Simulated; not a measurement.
Problem. These are the eigenvalues of the occupied orbitals of an atom or ion with whole-number occupations (hartree). Method: Dirac Kohn-Sham, relativistic LDA (MacDonald-Vosko exchange, VWN5 correlation), spin-unpolarised, spherical densities, finite nucleus; Fermi nuclear charge, rms radius of each element as measured or else 0.836 A^(1/3) + 0.57 fm; computed with a radial shooting solver on a logarithmic mesh with Libxc functionals.

1s1/2: -4847.051
2s1/2: -961.3651
2p1/2: -931.8668
2p3/2: -751.0968
3s1/2: -279.4327
3p1/2: -265.7291
3p3/2: -223.2440
3d3/2: -201.5762
3d5/2: -193.1384
4s1/2: -104.1783
4p1/2: -97.81960
4p3/2: -86.07661
4d3/2: -75.95773
4d5/2: -73.77577
4f5/2: -60.45062
4f7/2: -59.83061

Which element is it, and in what charge state? The configuration may be excited. Open shells, if any, fill j = l - 1/2 first.

Solution. Z = 97, berkelium, charge +37: Bk37+ in [Kr] 4d10 4f14. The list shows which subshells hold electrons but not how many an open one holds; the 1s level, -4847.1 hartree, gives Z - s = 98.5 by -(Z - s)^2/2, which with screening and relativity narrows Z to a few neighbours, and the depths of the outer levels then fix element, charge and occupations together.

The run behind this needed 0.1 s of wall time on one thread (processor not recorded).
